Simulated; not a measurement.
Species: No2+. Configuration: [Rn] 5f13.5 7p0.5 (fractional occupations, a model configuration). Calculated with a radial shooting solver on a logarithmic mesh with Libxc functionals: Dirac Kohn-Sham, PBE, spin-unpolarised, spherical densities, finite nucleus; open shells are shared between the two j in proportion to 2j + 1; Fermi nuclear charge, rms radius 5.9 fm (estimated from 0.836 A^(1/3) + 0.57 fm).

Normalised radial functions P(r) = r R(r) (large component), r in bohr:

```
   r/bohr * 5f5/2, o 5f7/2, + 7p3/2 (the largest magnitude, 1.07, reaches the edge; | marks zero, & curves that meet)
0.0009436                             &
 0.001107                             &
  0.00131                             &
 0.001537                             &
 0.001804                             &
 0.002117                             &
 0.002504                             &
 0.002939                             &
 0.003449                             &
 0.004079                             &
 0.004787                             &
 0.005618                             &
 0.006593                             &
 0.007799                             &
 0.009152                             &+
  0.01074                             &+
   0.0126                             &+
  0.01491                             &+
   0.0175                             &+
  0.02053                             &+
  0.02409                             & +
   0.0285                             & +
  0.03345                             &+
  0.03925                             |&
  0.04643                             |&
  0.05449                             + &
  0.06394                            +| o*
  0.07504                            +|   &
  0.08876                           + |    o*
   0.1042                           + |      o*
   0.1222                           + |         &
   0.1434                            +|           &
   0.1697                             |+            &
   0.1991                             | +           o*
   0.2337                             |  +         &
   0.2764                             | +       &
   0.3244                             |+  &
   0.3807                         *o +|
   0.4467                 * o      +  |
   0.5285          *o             +   |
   0.6202     *o                   +  |
   0.7278  *o                        +|
    0.854  *o                         |  +
     1.01     &                       |     +
    1.186        o*                   |      +
    1.391            o*               |      +
    1.633                o*           |   +
    1.931                    o*       +
    2.266                       &+    |
     2.66                    +    o*  |
    3.146                +          & |
    3.692               +            &|
    4.333               +            o*
    5.085                 +           &
    6.015                     +       &
    7.058                        +    &
    8.283                          +  &
     9.72                            +&
     11.5                             &
    13.49                             &
```

5f5/2: eigenvalue -26.074 eV, 1 radial node at r = 0.354 bohr, <r> = 1.01 bohr, 90 % of the charge inside 1.61 bohr. 5f7/2: eigenvalue -23.673 eV, 1 radial node at r = 0.360 bohr, <r> = 1.05 bohr, 90 % of the charge inside 1.68 bohr. 7p3/2: eigenvalue -10.999 eV, 5 radial nodes at r = 0.0547, 0.152, 0.343, 0.748, 1.94 bohr, <r> = 4.27 bohr, 90 % of the charge inside 6.10 bohr.

Cost: the calculation behind this took 0.23 s of wall time on one thread (processor not recorded).
